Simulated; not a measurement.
Ne, 10 electrons, occupied as [He] 2s2 2p5.5 3d0.5 (fractional occupations, a model configuration).

Method: non-relativistic Kohn-Sham, SOGGA, spin-unpolarised, spherical densities, point nucleus; computed with a radial shooting solver on a logarithmic mesh with Libxc functionals.

Energy parts (eV):
total: -3487.014
kinetic: 3479.140
electron-nucleus: -8352.941
Hartree: 1705.055
exchange-correlation: -318.268

Orbitals (lengths in bohr, moments of r in powers of bohr):
1s: occ. 2; eigenvalue (eV) -836.6098; <r^4> 0.002990
2s: occ. 2; eigenvalue (eV) -44.2157; <r^4> 1.792
2p: occ. 5.5; eigenvalue (eV) -21.2121; <r^4> 3.333
3d: occ. 0.5; eigenvalue (eV) -0.4198; <r^4> 131200

The highest occupied level is 3d at -0.420 eV. The electron density at the nucleus is 619.9 e/bohr^3. Virial ratio -V/T = 2.00226.

Timing: the run behind this needed 0.13 s of wall time on one thread (processor not recorded).
